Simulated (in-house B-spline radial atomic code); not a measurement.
# RPA and G0W0 on LC-wPBE: Rf IV (Rf3+)

Configuration [Rn] 5f14 7s1, highest spin, mean-field start LC-wPBE. Computed with a B-spline radial code for spherical atoms: all electrons, scalar-relativistic (spin-free one-electron X2C), finite nucleus, each spin shell either full or empty, empty states to l = 9 with an (l + 1/2)⁻⁴ tail; G0W0 by contour deformation at full frequency.

Without the two-electron picture change, the correlation of inner shells comes somewhat too large for so heavy an element.

RPA overbinds a lone outer s electron by self-correlation, and G0W0 tends to as well.

Command:
```bash
python run_gw.py task.json out
```
Settings (radii: box in bohr, nucleus in fm):
```
Z                        104
electrons                101
configuration            [Rn] 5f14 7s1
hamiltonian              x2c
method                   lc_wpbe
lmax                     9
rms_radius               5.95324
spin_polarised           True
box_radius               14.14
intervals                67
ion_configuration        [Rn] 5f14
```

Cost of the run: 35 s on 1 thread of Arm Neoverse N1, with other jobs on the host.

Energies (hartree):

```csv
term,value
mean-field total,-38527.60067
Hartree-Fock functional on these orbitals,-38515.21602
direct second order,-11.137
second-order exchange,2.6723
SOSEX correction,2.5166
```

Question: What is the RPA correlation energy, and what remains with SOSEX?

Answer: RPA gives -9.7554 hartree (-2.63 eV per electron); RPA + SOSEX gives -7.2388, and the second-order doubles -8.4647 hartree (no singles). SOSEX takes back 26 % of the RPA value.

Quasi-particle levels (eV):

```csv
level,occupied,mean field,Σx - vxc,Σc,QP weight,G0W0
7s up,yes,-31.49,0.82,?,?,?
5f down,yes,-50.80,-5.49,1.30,0.931,-54.99
5f up,yes,-50.87,-5.47,1.30,0.917,-55.04
6p down,yes,-66.60,-3.12,-0.47,0.934,-70.19
7s down,no,-23.539,1.77,-1.92,0.958,-23.686
```

G0W0 = mean field + (Σx - vxc) + Σc, with Σc (partial-wave tail included) taken at the quasi-particle energy. Only the outer levels were computed.

Question: Where does G0W0 put 7s up?

Answer: At -32.22 eV, with Σc = -1.56 eV and a quasi-particle weight of 0.972. The tabulated removal energy is 31.87 ± 0.04 eV (NIST, tabulated theory); the calculation leaves out spin-orbit coupling, Breit and QED terms, and what these don't explain is the method's own error.

Question: What does it cost to remove one electron (to [Rn] 5f14) by differences of total energies, each species on its own start (correlation terms add to the Hartree-Fock functional)?

Answer: LC-wPBE 31.70 eV, Hartree-Fock functional 30.43 eV, + RPA 31.93 eV, + RPA + SOSEX 31.52 eV, + second order 32.46 eV. Tabulated: 31.87 ± 0.04 eV (NIST, tabulated theory); the calculation leaves out spin-orbit coupling, Breit and QED terms, and what these don't explain is the method's own error.
